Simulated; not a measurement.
All values below come from PBE-D3(BJ)/def2-SVP run with an electronic-structure code. All species are isolated molecules in the gas phase.

Reference species: AlSi16H36 nanodot (central Si replaced) (neutral, multiplicity 2).

| Property | Value |
|---|---|
| dipole moment | 2.06 D |
| vertical electron affinity (Delta-SCF) | 3.17 eV |
| highest occupied spin orbital | -5.36 eV |

After one change: the dipole moment decreases by 0.43 D; the vertical electron affinity (Delta-SCF) rises by 0.84 eV; the highest occupied spin orbital falls by 0.11 eV.

Question: Name the change that produced these shifts. The new species is one of these.
(A) AlSi28H36 nanodot (central Si replaced)
(B) AlSi58H60 nanodot (central Si replaced)
(C) AlSi34H36 nanodot (central Si replaced)

Answer: B, AlSi58H60 nanodot (central Si replaced)
